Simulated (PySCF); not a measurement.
**Dipole moment and polarisability of `[SiH3]S[C@H]1C[C@H]2C[C@H](C2)C1`**

Compound: C₇H₁₄SSi.
Cartesian coordinates in Å at the PBE0-D3(BJ)/def2-SVP level; atoms count from 1:
```
atom  x, y, z in Å
Si1    3.2321    0.3989    0.2897
S2     1.7872   -1.1682    0.1115
C3     0.2932   -0.2044   -0.3562
C4    -0.7720   -1.1790   -0.8768
C5    -2.1589   -0.5347   -0.8116
C6    -2.5307   -0.2774    0.6623
C7    -1.7108    1.0228    0.5446
C8    -2.0701    1.0033   -0.9610
C9    -0.2299    0.7027    0.7639
H10    3.1948    1.2747   -0.9234
H11    3.0229    1.2646    1.4907
H12    4.5567   -0.2759    0.4008
H13    0.5932    0.4341   -1.2010
H14   -0.5120   -1.4735   -1.9056
H15   -0.7769   -2.1046   -0.2760
H16   -2.8795   -1.0791   -1.4404
H17   -2.2140   -1.0214    1.4119
H18   -3.6053   -0.0733    0.7827
H19   -2.0253    1.8903    1.1448
H20   -3.0648    1.4396   -1.1336
H21   -1.3650    1.4344   -1.6892
H22   -0.1017    0.2111    1.7423
H23    0.3716    1.6265    0.7950
```

Level: wB97X-D/def2-SVPD (PySCF), static field, nuclei fixed, core orbitals frozen in the response. The polarisability tensor in these axes (au):

```
x   150.90   1.59   4.99
y     1.59 115.62   2.47
z     4.99   2.47 108.29
```

Task: Diagonalise the tensor; give its mean and Δα, where Δα² is half the sum of the squared differences of the eigenvalues.

Result: Principal values 107.10, 116.13 and 151.58 au; mean 124.94 au = 18.51 Å³ = 20.60 × 10⁻⁴⁰ C²·m²/J; Δα = 40.72 au (33 % of the mean).

Task: What is the dipole moment, and where does it point?

Result: (-1.38, 1.30, -0.34) D, 1.92 D in size, pointing from the negative to the positive side. Measured along this direction, the outermost atoms are H12 at the negative end and H20 at the positive end.

Task: Rayleigh depolarisation ratio (linearly polarised light, static tensor)?

Result: ρ = 3Δα²/(45ᾱ² + 4Δα²) = 4973.6/(702411 + 6631.4) = 0.00701.

Task: Find the Langevin capture rate constant for O2+ (31.990 u) meeting this molecule (158.059 u), k = 2.342 × 10⁻⁹ cm³/s × √(α in Å³ / reduced mass in u).

Result: The reduced mass is 26.61 u, so k = 1.95 × 10⁻⁹ cm³/s. The formula leaves out the permanent dipole, which adds to the capture rate.

Task: Sum over states: ᾱ = Σ f/ω², ω in Eh. What share falls to these 10 lowest TDDFT singlets (eV, f)? 5.72, 0.0054; 6.23, 0.0152; 6.91, 0.0055; 7.09, 0.0011; 7.34, 0.0061; 7.46, 0.0250; 7.72, 0.0472; 7.83, 0.0421; 7.94, 0.0544; 8.05, 0.1418.

Result: They add up to 4.28 au, 3.4 % of the 124.94 au; the largest single term is 1.62 au, from the state at 8.05 eV. Terms in order: 0.12, 0.29, 0.09, 0.02, 0.08, 0.33, 0.59, 0.51, 0.64, 1.62 au. Higher excitations give the rest. The strengths listed sum to 0.344.

Task: Orientational against electronic polarisability at 250 K (dilute gas, rigid molecules)?

Result: In Gaussian units μ²/3kT = 35.67 Å³ against 18.51 Å³, a ratio of 1.93; the Debye molar polarisation (4π/3)N_A(α + μ²/3kT) is 136.7 cm³/mol, leaving out the vibrational part.

Isolated species at its PBE0-D3(BJ)/def2-SVP geometry (one conformer only).

These values come from a run that also computed excited states and ΔSCF ions. Hardware: one thread of an Arm Neoverse N1, on a shared host. Cost: 6.5 min wall, 1.5 GiB resident at most.

wB97X-D is run here without its empirical dispersion term; that term would change no orbital, density or response property at a fixed geometry.
